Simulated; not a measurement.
Spin polarisation of the 5f5 shell in Pu3+. Start: [Rn] 5f(up 2.5, down 2.5); electrons of 5f are moved from spin down to spin up, other shells keep equal spins. All-electron calculation, scalar-relativistic Kohn-Sham, BLYP, spin-polarised, spherical densities, point nucleus. Program: a radial shooting solver on a logarithmic mesh with Libxc functionals.

| moment (Bohr magnetons) | E - E(0) (eV) | e(5f up) (eV) | e(5f down) (eV) | 6p down minus up (eV) | 6s down minus up (eV) |
|---|---|---|---|---|---|
| 0 | 0.000 | -28.137 | -28.137 | 0.000 | 0.000 |
| 1 | -0.140 | -28.404 | -27.845 | 0.412 | 0.545 |
| 2 | -0.558 | -28.646 | -27.531 | 0.823 | 1.089 |
| 3 | -1.255 | -28.863 | -27.194 | 1.232 | 1.629 |
| 4 | -2.227 | -29.054 | -26.836 | 1.638 | 2.165 |
| 5 | -3.472 | -29.217 | -26.456 | 2.040 | 2.696 |

At moment 5 the spin-polarisation energy is -3.472 eV and the 5f exchange splitting 2.761 eV, that is 0.552 eV per Bohr magneton; E = -I m^2/4 would give I = 0.556 eV.

Cost: 6 timed runs behind this needed 0.35 to 0.36 s of wall time each (median 0.36 s), on one thread (processor not recorded).
